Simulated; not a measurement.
Q: Bk II, 96 electrons, occupied as [Rn] 5f8 7s1 7p1 (not the ground configuration). All-electron calculation, scalar-relativistic Kohn-Sham, LDA (Slater exchange, Perdew-Wang correlation), spin-polarised, spherical densities, finite nucleus; open shells are filled with parallel spins first (spin-orbit coupling, left out, can overturn this in heavy ions); Fermi nuclear charge, rms radius 5.82 fm (estimated from 0.836 A^(1/3) + 0.57 fm). Program: a radial shooting solver on a logarithmic mesh with Libxc functionals. Some entries of the table are withheld. Estimate them.

orbital  occ.  eigenvalue (eV)  <1/r> (bohr^-1)
1s up       1        -131976.5            135.1
1s down     1        -131976.5            135.1
2s up       1        -25204.19            31.90
2s down     1        -25204.14            31.90
2p up       3        -20550.33            25.85
2p down     3        -20550.27            25.85
3s up       1        -6481.457            11.70
3s down     1        -6480.709            11.70
3p up       3        -5205.317            10.02
3p down     3        -5204.538            10.02
3d up       5        -4182.791            9.235
3d down     5        -4182.156            9.236
4s up       1        -1710.825            5.127
4s down     1        -1710.266            5.127
4p up       3        -1294.622            4.446
4p down     3        -1294.101            4.446
4d up       5        -905.9187            4.014
4d down     5        -905.3443            4.015
4f up       7        -505.1778            3.677
4f down     7        -504.3843            3.678
5s up       1        -400.3217            2.357
5s down     1        -397.9141            2.363
5p up       3        -267.9719            2.015
5p down     3        -264.9905            2.021
5d up       5        -137.0931            1.687
5d down     5        -133.6481            1.692
6s up       1         -68.8413            1.012
6s down     1         -65.6890            1.003
6p up       3         -36.9874           0.7939
6p down     3         -34.5619           0.7820
5f up       7              (1)            1.141
5f down     1              (2)            1.126
7s up       1         -12.3502              (3)
7s down     0         -10.7968              (4)
7p up       1          -7.1725           0.2804
7p down     0          -5.9101           0.2637

A: 
(1) 5f up eigenvalue (eV): -18.4251
(2) 5f down eigenvalue (eV): -15.0488
(3) 7s up <1/r> (bohr^-1): 0.3759
(4) 7s down <1/r> (bohr^-1): 0.3706

Cost: the calculation behind this took 0.37 s of wall time on one thread (processor not recorded).
